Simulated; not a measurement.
# Reading a saddle point

A first-order saddle point of C2H13NOSi2, closed shell, PBE0-D4/def2-TZVP, with one imaginary mode of 550i cm⁻¹:

Si1  (-0.528, 1.436, -0.112)
N2  (0.843, 0.203, -0.100)
C3  (1.354, -0.120, -1.429)
C4  (1.900, 0.507, 0.861)
H5  (-1.534, 1.161, -1.155)
H6  (-0.952, 1.853, 1.237)
H7  (0.248, 2.614, -0.646)
H8  (0.052, -0.558, 0.304)
O9  (-1.195, -0.635, 0.695)
Si10  (-2.457, -1.636, 0.605)
H11  (2.075, -0.938, -1.361)
H12  (0.529, -0.434, -2.070)
H13  (1.844, 0.746, -1.881)
H14  (2.429, 1.424, 0.583)
H15  (1.463, 0.634, 1.852)
H16  (2.616, -0.317, 0.897)
H17  (-2.636, -2.215, -0.766)
H18  (-3.730, -0.933, 0.945)
H19  (-2.320, -2.792, 1.542)
(Å)

Program: an electronic-structure code. Basis: def2-TZVPP and def2-QZVPP. Cores are frozen in the correlated methods. Extrapolation: Hartree–Fock as exp(−7.88 √X), correlation as X^−2.97.

Question: Which contacts change along the imaginary mode, and what lies on either side? (A judgement: the text doesn't fix the answer.)

Answer: The calculation gives: The step is C₂H₉NSi (CN(C)[SiH3]) + SiH₄O ([OH][SiH3]) → Si₂H₆O ([SiH3][O][SiH3]) + C₂H₇N (CNC), with the molecules in contact on both sides. Shortening one way: Si1–O9, N2–H8; lengthening the same way: Si1–N2, H8–O9.
```csv
pair,one side (Å),saddle (Å),other side (Å)
Si1–O9,3.72,2.32,1.67
N2–H8,1.82,1.17,1.01
Si1–N2,1.74,1.84,2.33
H8–O9,0.98,1.31,2.59
```

Question: Which side is lower, and how far does the saddle lie above each? (An estimate is asked for; the value comes from the calculation.)

Answer: By the calculation: The side with Si1–O9, N2–H8 short is lower by 12.06 kcal/mol; the saddle lies 28.95 kcal/mol above it and 16.89 kcal/mol above the other (CCSD(T) at an estimated basis limit (MP2 extrapolated from triple and quadruple zeta, plus CCSD(T) − MP2 in triple zeta); electronic energies).

T1 diagnostic: at most 0.012.

The step is the kind of ligand exchange by which a precursor binds to a hydroxyl group, or is hydrolysed, in atomic layer deposition of oxides.

Labels in which every atom is bracketed show which atoms are joined, not bond orders.

For scale, one of the runs: CCSD(T)/def2-TZVPP, 390 basis functions, launched by `dft run in.yaml --threads 4 --pin off --events-out ev --progress --plain --max-ram 41984MiB --backend cuda --devices 0, --max-vram 37GiB`. The run took 2 min on 4 CPU threads of an AMD EPYC 7R13 and a share of one NVIDIA H100 (shared host), with 1.7 GiB of host memory at its peak.
